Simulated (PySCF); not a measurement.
# U⁹⁰⁺: ionisation energy

U⁹⁰⁺ 1s2 (1S) → U⁹¹⁺ 1s1 (2S), as a difference of total energies. Computed with PySCF 2.14 in an uncontracted even-tempered set (18 s from 330 bohr⁻², ratio 2; 7 p from 500 bohr⁻², ratio 2.2; 4 d from 1500 bohr⁻², ratio 2.2; 3 f from 2300 bohr⁻², ratio 2.2; 3 g from 3400 bohr⁻², ratio 2.2; 2 h from 5100 bohr⁻², ratio 2.2), with the spin-free X2C one-electron Hamiltonian (Gaussian nucleus). Correlated levels: nothing frozen; virtual orbitals above 40 to 60 times the deepest correlated orbital energy dropped. The calculations carry no spin-orbit coupling.

```csv
method,ionisation energy (eV)
UHF,129979.6
MP2 (all electrons),129982.3
SCS-MP2 (all electrons),129982.8
CCSD (all electrons),129982.3
```

Task: How much does correlation contribute at MP2 (all electrons)?

Result: 129982.3 − (129979.6) = 2.7 eV, measured against UHF.

For this ion Breit and QED terms and the two-electron picture change, all absent here, outweigh the differences among the correlated methods.

With two correlated electrons CCSD is exact in that space.

For comparison: 129569.9 ± 0.7 eV (theoretical estimate listed by NIST; NIST Atomic Spectra Database, ionization energies).
